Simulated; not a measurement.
Counterpoise correction, worked out

The pair of C2H4 (SMILES C=C, atoms 1–6) and SiH3F (SMILES [SiH3]F, atoms 7–11), both closed shells, in one local arrangement (a lower one may exist), relaxed at PBE0-D4/def2-TZVP:

```tsv
atom	x (Å)	y (Å)	z (Å)
C1	0.8567	0.2700	-1.6256
C2	-0.4517	0.0711	-1.6446
H3	1.2802	1.2650	-1.5397
H4	1.5591	-0.5536	-1.6964
H5	-0.8767	-0.9232	-1.7278
H6	-1.1554	0.8927	-1.5704
Si7	-0.2027	-0.2021	1.9688
F8	-1.6623	-0.2515	1.3122
H9	0.4197	1.1055	1.6609
H10	0.6061	-1.3182	1.4282
H11	-0.3731	-0.3560	3.4345
```

Program: an electronic-structure code. Basis: def2-TZVPPD. Cores are frozen in the correlated methods.

CCSD(T) total energies in eV:

| system | geometry | basis functions | energy |
| --- | --- | --- | --- |
| pair | pair | all | -12764.70897 |
| C2H4 | as in the pair | all (partner as ghosts) | -2134.50595 |
| SiH3F | as in the pair | all (partner as ghosts) | -10630.14529 |
| C2H4 | as in the pair | its own | -2134.49558 |
| SiH3F | as in the pair | its own | -10630.13321 |
| C2H4 | free (PBE0-D4 minimum) | its own | -2134.49518 |
| SiH3F | free (PBE0-D4 minimum) | its own | -10630.13473 |

Task: Work out the interaction energy with and without the counterpoise correction, the superposition error, and the binding energy from the relaxed fragments.

Result: Without correction: -12764.70897 − (-2134.49558) − (-10630.13321) = -0.08018 eV.
With correction (each fragment in the whole basis): -12764.70897 − (-2134.50595) − (-10630.14529) = -0.05773 eV = -1.33 kcal/mol.
The superposition error is the difference, 0.02245 eV, 28 % of the uncorrected value: each fragment borrows its partner's functions.
Deformation from the free shapes: -0.00040 eV for C2H4 and 0.00152 eV for SiH3F (a small negative value is possible, since the free shapes are minima of another method).
Binding energy from relaxed fragments: -0.05773 + (-0.00040) + 0.00152 = -0.05661 eV = -1.31 kcal/mol (electronic, without zero-point energy; negative means bound). For comparison, the corrected interaction energy by CCSD(T) at an estimated basis limit (MP2 extrapolated from triple and quadruple zeta, plus CCSD(T) − MP2 in triple zeta) is -0.068 eV; triple zeta with the correction binds less.

No T1 diagnostic of these runs exceeds 0.012.

For scale, one of the runs: CCSD(T)/def2-TZVPPD, 281 basis functions, launched by `dft run in.yaml --threads 4 --pin off --events-out ev --progress --plain --max-ram 9574MiB`. The run took 3 min on 4 CPU threads of an Arm Neoverse V1 (shared host), with 8 GiB of host memory at its peak.
